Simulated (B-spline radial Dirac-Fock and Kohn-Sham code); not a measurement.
# The L2-M23M23 Auger spectrum of Pa²⁺

System: the Pa²⁺ ion, [Rn] 5f2 6d1, inside a Watson sphere of charge -2 and radius 1.8 Å (a model of the Madelung potential; inside it an electron's potential energy is raised by 16.0 eV).

Input file task.json (cfg lists n, l and occupation; rrms is the nuclear radius in fm):

```json
{"items": [{
  "Z": 91,
  "q": 2,
  "cfg": [[1, 0, 2], [2, 0, 2], [2, 1, 6], [3, 0, 2], [3, 1, 6], [3, 2, 10], [4, 0, 2], [4, 1, 6], [4, 2, 10], [4, 3, 14], [5, 0, 2], [5, 1, 6], [5, 2, 10], [5, 3, 2], [6, 0, 2], [6, 1, 6], [6, 2, 1]],
  "A": 231,
  "rrms": 5.6995,
  "watson": [-2, 1.8],
  "do": ["binding", "quiet", "double"]
}]}
```

Launch: `python xray_run.py task.json out`

Method: Dirac-Fock ΔSCF + Breit + QED. Computed with a radial finite-basis atomic code. The two-hole levels come from diagonalising the Coulomb interaction among the jj configurations; intensities are independent-particle Coulomb rates. Kinetic energies are from the vacuum level. No correlation. Open outer shells are spectators and are not coupled to the holes.

```
kinetic energy (eV)  J  leading jj holes (weight)  leading LS term (weight)
            10184.5  0                M2M2 (1.00)                ³P0 (0.65)
            11026.8  2                M2M3 (1.00)                ¹D2 (0.68)
            11039.0  1                M2M3 (1.00)                ³P1 (1.00)
            11844.7  0                M3M3 (1.00)                ¹S0 (0.65)
            11869.0  2                M3M3 (1.00)                ³P2 (0.68)
```

The intensity is shared as follows: 11026.8 eV 48.5 %, 10184.5 eV 28.1 %, 11039.0 eV 22.4 %, 11844.7 eV 0.6 %, 11869.0 eV 0.4 %.

The strongest line, by its leading LS label ¹D2, lies at 11026.8 eV. The mean weight of the leading component is 1.00 in jj and 0.73 in LS coupling, so jj labels describe these levels better.
